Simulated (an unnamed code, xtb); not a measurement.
One start, two levels: Al(Me)2(OSiH3) (intended: SMILES [CH3][Al]([CH3])[O][SiH3]), bond C2-H3 stretched by 1.4 A.

```xyz
14

Al    -0.4307     0.2804     0.3121
C     -1.7859     1.2211    -0.8052
H     -0.7624     2.9693    -2.2616
H     -2.5389     1.7208    -0.1918
H     -2.3114     0.5354    -1.4768
C     -0.1684     0.4197     2.2830
H      0.7367    -0.1112     2.5944
H     -0.9998    -0.0069     2.8495
H     -0.0734     1.4545     2.6194
O      0.6334    -0.7565    -0.4902
Si     1.7086    -1.7359    -1.2138
H      2.5104    -2.3622    -0.1588
H      2.5317    -0.8972    -2.0883
H      0.9498    -2.7310    -1.9716
```
Charge 0, spin multiplicity 1.

With GFN2-xTB in xtb the first stationary point (very flat minimum (lowest mode 9i cm⁻¹; its symmetry is not resolved)) lies 97.9 kcal/mol below the start; the intended bonds are there; point group C1.

**Question.** What does PBE0/def2-TZVP, restricted (unnamed code) give from the same start?

**Answer.** The same connectivity: the first stationary point (very flat minimum (lowest mode 13 cm⁻¹; its symmetry is not resolved)) lies 118.7 kcal/mol below the start; the intended bonds are there; point group C1.
Bonds (Å): Al1–C2 1.947, Al1–C6 1.948, Al1–O10 1.694, C2–H3 1.095, C2–H4 1.093, C2–H5 1.094, C6–H7 1.092, C6–H8 1.096, C6–H9 1.095, O10–Si11 1.618, Si11–H12 1.490, Si11–H13 1.489, Si11–H14 1.489; angles (°): C2–Al1–C6 124.5, C2–Al1–O10 117.0, C6–Al1–O10 118.5, Al1–C2–H3 110.7, Al1–C2–H4 112.7, Al1–C2–H5 111.2, H3–C2–H4 107.5, H3–C2–H5 106.4, H4–C2–H5 108.0, Al1–C6–H7 112.7, Al1–C6–H8 110.7, Al1–C6–H9 111.3, H7–C6–H8 107.5, H7–C6–H9 108.1 (the first ones only).  Bonds are judged by distance (1.2 times the sum of covalent radii, 1.32 for bridging hydrogen, 1.5 where pieces are held stiffly; atoms across a flat four-ring of two O, N, S or halogen bridges, and doubly bridged s-block atoms, are not joined).
